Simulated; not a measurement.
Reactions of CH6GeS, SMILES `C[S][GeH3]`.

Calculated with an electronic-structure code (gas phase, PBE0-D4/def2-TZVP geometries, no zero-point term in ΔE). CBS: MP2 limit from def2 TZ/QZ plus the TZ coupled-cluster correction, frozen cores. This one scheme is used for every species. DFT in def2-TZVPP. Open shells (•) are unrestricted, without spin–orbit coupling. For Ge outer-core shells are correlated without core-valence functions, which leaves a few kJ/mol of doubt a bond. Scalar relativity is left out up to krypton. Each species was taken in one conformer, which may not be the lowest.

```json
{"reaction": "`C[S][GeH3]` + `C=CN=C` → `C=N[C](=C)[GeH3]` + CH₃SH", "CCSD(T)/CBS(def2) (kJ/mol)": "?"}
{"reaction": "`C[S][GeH3]` + CH₃OH → `C[O][GeH3]` + CH₃SH", "CCSD(T)/CBS(def2) (kJ/mol)": "?"}
{"reaction": "`C[S][GeH3]` + `CC=N` → `C/C=[N]\\[GeH3]` + CH₃SH", "CCSD(T)/CBS(def2) (kJ/mol)": "?"}
{"reaction": "`C[S][GeH3]` + `[SH][GeH3]` → `[GeH3][S][GeH3]` + CH₃SH", "CCSD(T)/CBS(def2) (kJ/mol)": "-8"}
{"reaction": "`C[S][GeH3]` + `[CH3]`• → `C[S][GeH2]`• + CH₄", "CCSD(T)/CBS(def2) (kJ/mol)": "-104"}
{"reaction": "`C[S][GeH3]` + `C[SiH2][SiH2]F` → `CC[SiH2][SiH2]F` + `[SH][GeH3]`", "CCSD(T)/CBS(def2) (kJ/mol)": "-2"}
{"reaction": "`C[S][GeH3]` + `CC#CO` → `CC#C[O][GeH3]` + CH₃SH", "CCSD(T)/CBS(def2) (kJ/mol)": "8"}
{"reaction": "`C[S][GeH3]` + `CC(N)S` → `CSC(C)N` + `[SH][GeH3]`", "CCSD(T)/CBS(def2) (kJ/mol)": "-20"}
{"reaction": "`C[S][GeH3]` + `F[C](F)F`• → `C[S][GeH2]`• + `FC(F)F`", "CCSD(T)/CBS(def2) (kJ/mol)": "-111"}
```

(1) Fill in the missing values. (Best estimate.)

Largest T1 diagnostic: 0.015, for `C[S][GeH2]`•.

Results:

(1) The program gave: `C[S][GeH3]` + `C=CN=C` → `C=N[C](=C)[GeH3]` + CH₃SH: +59.6 kJ/mol; `C[S][GeH3]` + CH₃OH → `C[O][GeH3]` + CH₃SH: +23.1 kJ/mol; `C[S][GeH3]` + `CC=N` → `C/C=[N]\[GeH3]` + CH₃SH: +52.0 kJ/mol.

Wall-clock times of runs on species here (4 to 14 atoms): PBE0-D4/def2-TZVPP single point (21 runs), 0.25 to 4.4 s each; PBE0-D4/def2-TZVP relaxation (21 runs), 0.85 s to 2.1 min each; CCSD(T)/def2-TZVPP single point (21 runs), 0.55 s to 15 min each; PBE0-D4/def2-TZVP vibrational analysis (16 runs), 1.7 s to 3.2 min each. They ran on 2 to 4 threads of various AMD EPYC, Arm Neoverse and Intel Xeon processors (where recorded). Some hosts were shared, and the program was a development build.
